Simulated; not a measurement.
Species: Rn XVI. Configuration: [Xe] 4f14 5d3 (the NIST ground configuration).

Method: Dirac Kohn-Sham, PBE, spin-unpolarised, spherical densities, finite nucleus; open shells fill j = l - 1/2 first; Fermi nuclear charge, rms radius 5.6915 fm; computed with a radial shooting solver on a logarithmic mesh with Libxc functionals.

Energy parts (hartree):
total: -23540.0797
kinetic: 27898.5228
electron-nucleus: -59212.2113
Hartree: 8186.9218
exchange-correlation: -413.3129

Orbitals (lengths in bohr, moments of r in powers of bohr):
orbital  occ.  eigenvalue (hartree)  <1/r>      <r>
1s1/2       2             -3625.419  109.2  0.01505
2s1/2       2             -668.5077  27.24  0.06253
2p1/2       2             -643.9721  27.21  0.05102
2p3/2       4             -542.8852  21.08  0.06045
3s1/2       2             -171.9947  9.972   0.1625
3p1/2       2             -160.7871  9.886   0.1532
3p3/2       4             -137.9068  8.277   0.1703
3d3/2       4             -119.5964  8.180   0.1474
3d5/2       6             -114.8024  7.834   0.1525
4s1/2       2             -49.00654  4.261   0.3559
4p1/2       2             -44.04594  4.154   0.3556
4p3/2       4             -38.27007  3.600   0.3904
4d3/2       4             -30.20874  3.414   0.3906
4d5/2       6             -29.12791  3.294   0.4014
4f5/2       6             -18.59450  3.001   0.3992
4f7/2       8             -18.33004  2.956   0.4047
5s1/2       2             -17.38756  1.895   0.7434
5p1/2       2             -15.50507  1.798   0.7735
5p3/2       4             -14.12721  1.614   0.8384
5d3/2       3             -11.24545  1.442   0.9193
5d5/2       0             -11.01567  1.406   0.9385

The highest occupied level is 5d3/2 at -306.00 eV. The electron density at the nucleus is 3.76e+06 e/bohr^3. The density falls to 0.001 e/bohr^3 at r = 2.00 bohr.

Cost: the calculation behind this took 0.16 s on one thread (processor not recorded).
